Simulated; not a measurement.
Results of a calculation; reference values are marked as such.
Ds, 110 electrons, occupied as [Rn] 5f14 6d9 7s1 (a chosen configuration; the ground configuration is not known). Code: a radial shooting solver on a logarithmic mesh with Libxc functionals. Model: non-relativistic Kohn-Sham, revTPSS, spin-unpolarised, spherical densities, point nucleus; meta-GGA in the generalised Kohn-Sham scheme; relativity is left out, which matters for an element this heavy.

Unscreened Slater integrals over Kohn-Sham orbitals (eV). Empty in this configuration: 7p.

integral,value
"F0(7s,7s)",6.5702
"F0(7s,6d)",8.0760
"G2(7s,6d)",1.4000
"F0(7s,6p)",8.3626
"G1(7s,6p)",0.40736
"F0(7s,6s)",8.4179
"G0(7s,6s)",0.25025
"F0(7s,7p)",5.0082
"G1(7s,7p)",2.7937
"F0(6d,6d)",13.418
"F2(6d,6d)",7.0109
"F4(6d,6d)",4.6531
"F0(6d,6p)",15.298
"F2(6d,6p)",7.7061
"G1(6d,6p)",9.2349
"G3(6d,6p)",5.7670
"F0(6d,6s)",15.715
"G2(6d,6s)",6.5332
"F0(6d,7p)",5.5380
"F2(6d,7p)",1.2568
"G1(6d,7p)",0.48973
"G3(6d,7p)",0.37411
"F0(6p,6p)",18.337
"F2(6p,6p)",10.068
"F0(6p,6s)",19.118
"G1(6p,6s)",13.298
"F0(6p,7p)",5.6267
"F2(6p,7p)",0.81764
"G0(6p,7p)",0.10125
"G2(6p,7p)",0.13805
"F0(6s,6s)",20.034
"F0(6s,7p)",5.6448
"G1(6s,7p)",0.14995
"F0(7p,7p)",4.1977
"F2(7p,7p)",2.0982

Derived for the open shells (J is the average intra-shell exchange parameter used in DFT+U). 6d: Racah B = F2/49 - 5 F4/441 = 0.09032 eV, C = 35 F4/441 = 0.3693 eV, C/B = 4.09, F4/F2 = 0.664, J = (F2 + F4)/14 = 0.8331 eV.

Run time: the run behind this took 0.12 s of wall time on one thread (processor not recorded).
